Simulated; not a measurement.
# Abstraction of H: GeH2(GeH3)Cl + CH5GeO2 → GeH(GeH3)Cl + CH6GeO2

Species: GeH2(GeH3)Cl, singlet; CH5GeO2 `C[O][GeH][OH]`, doublet; GeH(GeH3)Cl, doublet; CH6GeO2 `C[O][GeH2][OH]`, singlet. A radical takes H: the energy is the difference in strength between two Ge–H bonds in different surroundings.

Shapes, held fixed at every level: PBE0-D4/def2-TZVP. Flexible molecules stand in one conformer, not always the lowest. Programs: an electronic-structure code. The zero-point and thermal change to 298 K, harmonic and unscaled (PBE0-D4/def2-TZVP), is +0.7 kJ/mol.

```tsv
level	kind	ΔH(298 K) (kJ/mol)	less CCSD(T)/def2-TZVPP	core time (sum over the molecules)
PBE-D4/def2-TZVPP	GGA	0.0	+10.1	36 s
r2SCAN-D4/def2-TZVPP	meta-GGA	-3.8	+6.3	74 s
PBE0-D4/def2-TZVPP	global hybrid	-6.4	+3.7	53 s
wB97X-V/def2-TZVPP	range-separated hybrid	-6.1	+4.0	2.1 min
CCSD(T)/def2-SVP	coupled cluster or CI	-11.7	-1.6	2.6 min
CCSD/def2-SVP	coupled cluster or CI	-13.3	-3.2	–
CCSD(T)/def2-TZVPP	coupled cluster or CI	-10.1	0.0	48 min
```

The highest level, CCSD(T)/def2-TZVPP, gives ΔH(298 K) = -10.1 kJ/mol; the levels span -13.3 to 0.0. The column of differences is taken from that level and isn't an error. No measured value is set beside it here. Open shells run unrestricted unless RO is named. Relativity is left out for Ge unless named. Correlated rows may include outer-core shells of Ge, which these sets cover unevenly. Core time is wall time times threads, on shared x86 and Arm servers, and rough.

Timing: 28 timed runs behind this (inputs of 7 to 10 atoms) took 1.4 s to 5.5 min of wall time each (median 5.5 s), on 4 threads of Arm Neoverse V1 or Intel Xeon 6975P-C (where recorded). Among them: PBE-D4/def2-TZVPP single point (4 runs), 1.4 to 3.3 s each; CCSD(T)/def2-TZVPP single point (4 runs), 37 s to 5.5 min each. Each time covers all that its run computed. Some hosts were shared, and the program was a development build.
